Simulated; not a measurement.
Breaking the B1–H2 bond in BH3Se (SMILES B[SeH]) (multiplicity 1 held, fragments rigid). Energies count from the point at 1.186 Å.
Geometry at that point (charge 0, multiplicity 1):
```
atom    x (Å)    y (Å)    z (Å)
----  -------  -------  -------
B      0.4501  -0.0398  -1.5025
H     -0.2892  -0.5600  -2.2704
H      1.4866   0.4372  -1.8194
Se    -0.1317  -0.0109   0.3152
H      1.0302   0.6917   0.8871
```

Restricted levels (R-, RO-) in cc, def2 and unpolarised 6-31G sets keep to the state of the molecule at rest. Unrestricted levels (U-) break spin symmetry where that is lower. Curves can end on different states.

Cores are frozen in the correlated methods. Filled d and f shells under p-block atoms count as core.

Programs: an electronic-structure code with Gaussian orbitals. Each number belongs to the level named beside it.

### Question
One of these levels gives 140.46 kcal/mol for the energy at R = 3.795 Å. Name it.
(A) R-CCSD/cc-pVDZ
(B) R-MP2/cc-pVDZ
(C) R-HF/cc-pVDZ
(D) U-MP2/cc-pVDZ

### Answer
B, R-MP2/cc-pVDZ. The others give 176.20 (R-HF/cc-pVDZ), 103.90 (U-MP2/cc-pVDZ), 114.56 (R-CCSD/cc-pVDZ). This far out on the curve, restricted CCSD ends too high, which is a failure of the method on a closed-shell reference and not the bond's true energy; R-MP2 and R-HF lie higher still.

Doubts at one or more of the structures used: a restricted determinant that unrestricted orbitals would lower (R-HF/cc-pVDZ, R-MP2/cc-pVDZ, R-CCSD/cc-pVDZ); a spin-contaminated determinant (U-MP2/cc-pVDZ); other coupled-cluster roots lie near (R-CCSD/cc-pVDZ); T1 above 0.05 (R-CCSD/cc-pVDZ).
